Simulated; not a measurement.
Rf II, configuration [Rn] 5f14 7s2 7p1 (not the ground configuration). Calculated with a radial shooting solver on a logarithmic mesh with Libxc functionals: scalar-relativistic Kohn-Sham, PBE, spin-polarised, spherical densities, finite nucleus; open shells are filled with parallel spins first (spin-orbit coupling, left out, can overturn this in heavy ions); Fermi nuclear charge, rms radius 5.95 fm (estimated from 0.836 A^(1/3) + 0.57 fm).

X-ray form factor f0, the Fourier transform of the density (f0(0) = 103):

sin(theta)/lambda (1/angstrom),f0 (electrons)
0.05,101.588
0.1,98.101
0.15,93.747
0.2,89.133
0.25,84.437
0.3,79.759
0.4,70.936
0.5,63.350
0.6,57.098
0.8,47.666
1,40.896
1.25,34.591
1.5,29.592
2,21.760

The run behind this took 0.37 s on one thread (processor not recorded).
